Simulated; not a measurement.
CH7FSSi2, SMILES `C[Si](F)([SiH3])S`, relaxed with RKS PBE-D4/def2-SVP in the Gaussian-basis code of the program from a rough embedded geometry. The force threshold is 0.03 eV/Å; the program also tests the step.

Charge 0, multiplicity 1.

Start:

```xyz
12

C     0.352   -0.538    1.727
Si    0.528   -0.272   -0.120
F     0.976   -1.652   -0.748
Si   -1.427    0.350   -1.075
S     2.080    1.144   -0.515
H    -0.414   -1.215    1.930
H     1.297   -0.829    2.157
H     0.078    0.438    2.161
H    -1.879    1.708   -0.430
H    -1.329    0.602   -2.504
H    -2.533   -0.590   -0.779
H     2.270    0.853   -1.802
```

| step | energy (eV) | largest force (eV/Å) | largest move (Å) |
| --- | --- | --- | --- |
| 1 | -30432.7184 | 2.621 | 0.000 |
| 2 | -30433.0221 | 1.252 | 0.191 |
| 3 | -30433.0736 | 0.498 | 0.157 |
| 4 (rejected) | -30433.0039 | 0.744 | 0.200 |
| 5 | -30433.0976 | 0.113 | 0.100 |
| 6 | -30433.1013 | 0.101 | 0.083 |
| 7 | -30433.1034 | 0.127 | 0.062 |
| 8 | -30433.1040 | 0.064 | 0.022 |
| 9 | -30433.1047 | 0.021 | 0.042 |

End:

```xyz
12

C     0.423   -0.508    1.789
Si    0.525   -0.348   -0.075
F     0.864   -1.834   -0.710
Si   -1.434    0.410   -1.130
S     2.135    1.030   -0.482
H    -0.345   -1.258    2.066
H     1.397   -0.838    2.205
H     0.151    0.461    2.255
H    -1.845    1.730   -0.533
H    -1.168    0.609   -2.600
H    -2.571   -0.564   -0.969
H     1.869    1.109   -1.816
```

It took 12 s on 4 threads of an Arm Neoverse V2 on a shared host, with 0.17 GiB of host memory at the peak.
